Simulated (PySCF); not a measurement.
Compound: C6H10OSi.
SMILES with atom numbers: `[CH3:1][CH2:2][c:3]1[cH:4][o:5][c:6]([SiH3:7])[cH:8]1`

NICS is the negative of the GIAO shielding at a point without a nucleus: at the ring centre (0) and 1 Å above and below it (1); zz is the component along the ring normal. Level: GIAO PBE0/pcSseg-1 (PySCF, non-relativistic, gas phase) on the GFN2-xTB geometry, one conformer.

Ring bond lengths (Å), with Mayer bond orders in brackets: C3–C4 1.365 (1.59), C4–O5 1.342 (1.08), O5–C6 1.356 (1.02), C6–C8 1.369 (1.53), C8–C3 1.417 (1.27).

Question: What do the NICS probes read (ppm)?

Answer: 
| ring | type | NICS(0) | NICS(1), two faces | NICS(1)zz, two faces | rms pucker (Å) | centre to ring atoms, mean (Å) |
| --- | --- | --- | --- | --- | --- | --- |
| C3–C4–O5–C6–C8 | 5-membered ring with O; formal bonds all aromatic | -11.3 | -10.4 / -10.5 | -25.7 / -26.6 | 0.00 | 1.17 |

Question: What can be read from them?

Answer: 
- C3–C4–O5–C6–C8: mean NICS(1)zz -26.1 ppm, shielded, aromatic by this magnetic criterion (flat ring, no four-coordinate atom).

Question: And the bond-length index? Use HOMA with the parameters of Krygowski (1993).

Answer: 
- C3–C4–O5–C6–C8: HOMA 0.46; the largest term is that of O5–C6, α(R − Ropt)² = 1.32.

Question: What is the mean of the two in-plane components of NICS at the second NICS(1) probe listed for ring C3–C4–O5–C6–C8, 1 Å off the ring?

Answer: The isotropic value is a third of the trace: (3 × -10.5 − (-26.6))/2 = -2.4 ppm.

Question: List the ring angles and the Hirshfeld charges of the ring atoms.

Answer: 
- C3–C4–O5–C6–C8: C3 105.0° (-0.027 e), C4 111.1° (+0.003 e), O5 107.6° (-0.066 e), C6 108.9° (-0.050 e), C8 107.3° (-0.088 e); sum 540.0° against 540° for a flat convex ring.

Question: How shielded are the nuclei of the rings and their hydrogens (means over atoms taken as equivalent)?

Answer: 
```json
{"atoms": "C3", "environment": "substituted aromatic carbon", "σ isotropic (ppm)": "51.1", "principal values of the symmetric part, first atom (ppm)": "-27.3, 28.8, 151.9"}
{"atoms": "C4", "environment": "aromatic CH next to a ring oxygen", "σ isotropic (ppm)": "35.7", "principal values of the symmetric part, first atom (ppm)": "-39.8, 46.0, 101.0"}
{"atoms": "O5", "environment": "furan-type oxygen", "σ isotropic (ppm)": "15.7", "principal values of the symmetric part, first atom (ppm)": "-122.4, -78.7, 248.1"}
{"atoms": "C6", "environment": "substituted aromatic carbon", "σ isotropic (ppm)": "33.7", "principal values of the symmetric part, first atom (ppm)": "-36.6, 31.4, 106.5"}
{"atoms": "C8", "environment": "aromatic CH carbon", "σ isotropic (ppm)": "55.0", "principal values of the symmetric part, first atom (ppm)": "-43.1, 64.4, 143.8"}
{"atoms": "H on C4", "environment": "aromatic hydrogen", "σ isotropic (ppm)": "23.99", "principal values of the symmetric part, first atom (ppm)": "21.1, 24.1, 26.7"}
{"atoms": "H on C8", "environment": "aromatic hydrogen", "σ isotropic (ppm)": "24.75", "principal values of the symmetric part, first atom (ppm)": "22.7, 23.4, 28.2"}
```

On one thread, Arm Neoverse V1 (aarch64), on a shared host, this took 34 s of wall time and 0.84 GiB of memory at its peak. This is the whole shielding run at PBE0/pcSseg-1, SCF included.

The values belong to the conformer `[CH3:1][CH2:2][c:3]1[cH:4][o:5][c:6]([SiH3:7])[cH:8]1`: C1–C2–C3–C4 -91°.
